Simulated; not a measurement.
The same ligand exchange along the group B, Al, Ga, In.

Computed with an electronic-structure code on PBE0-D4/def2-TZVP structures; ΔE is electronic, products minus reactants. CCSD(T)/CBS adds triple-zeta CCSD(T) − MP2 to the extrapolated MP2 energy (def2 sets, frozen cores). This one scheme is used for every species. Elements past krypton have def2 core potentials. For Ga, In, Se outer-core shells are correlated without core-valence functions, which leaves a few kJ/mol of doubt a bond. Scalar relativity is left out up to krypton. One conformer a species, not always the lowest.

Question: Order these by ΔE at CCSD(T)/CBS, lowest first. (An estimate is asked.)
A. `[F][Ga]([F])[F]` + `C[SeH]` → `C[Se][Ga]([F])[F]` + H–F
B. `[F][Al]([F])[F]` + `C[SeH]` → `C[Se][Al]([F])[F]` + H–F
C. `FB(F)F` + `C[SeH]` → `C[Se]B(F)F` + H–F
D. `[F][In]([F])[F]` + `C[SeH]` → `C[Se][In]([F])[F]` + H–F

Answer: D (-84.0 kJ/mol), A (-47.8 kJ/mol), B (+57.9 kJ/mol), C (+76.7 kJ/mol).

Largest T1 diagnostic: 0.018, for `[F][In]([F])[F]`.

Wall times of runs on species here: PBE0-D4/def2-TZVP vibrational analysis (9 runs), 1.2 s to 3 min each. They ran on 2 to 4 threads of various Arm Neoverse and Intel Xeon processors (where recorded). Some shared hosts; development build.
